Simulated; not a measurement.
Results of a calculation; reference values are marked as such.
The neptunium ion Np88+, 5 electrons, occupied as [He] 2s2 2p1 (the NIST ground configuration).

Level of theory: Dirac Kohn-Sham, BLYP, spin-unpolarised, spherical densities, finite nucleus; open shells fill j = l - 1/2 first; Fermi nuclear charge, rms radius 5.7436 fm (a radial shooting solver on a logarithmic mesh with Libxc functionals).

Energy parts (eV):
part                      energy
total                 -368829.36
kinetic                505931.75
electron-nucleus      -882112.80
Hartree                 10457.69
exchange-correlation    -3106.00

Orbitals (lengths in bohr, moments of r in powers of bohr; r(max) is where P^2 peaks; r(90%) holds 90 % of the orbital's charge):
orbital	occ.	eigenvalue (eV)	<r^4>	r(90%)	r(max)	<r>	small-component weight
1s1/2	2	-130727.4	1.823e-07	0.0248	0.007961	0.01340	1.31e-01
2s1/2	2	-32708.64	0.00002153	0.0850	0.04682	0.05384	3.28e-02
2p1/2	1	-32343.65	0.00001182	0.0730	0.03304	0.04321	3.27e-02
2p3/2	0	-27940.44	0.00002198	0.0854	0.04167	0.05285	2.81e-02

The highest occupied level is 2p1/2 at -32344 eV. For comparison, the ionisation energy in NIST's Atomic Spectra Database is 32500 eV (theoretical). In exact Kohn-Sham theory the highest level is minus the ionisation energy; the functional's error, spin-orbit coupling or QED terms that a run lacks, the filling of open shells and the uncertainty of a tabulated value can all part the two.

Beside tabulated values, note that spin-unpolarised runs miss the spin-polarisation part of the exchange energy of open shells.

The run behind this took 0.03 s of wall time on one thread (processor not recorded).
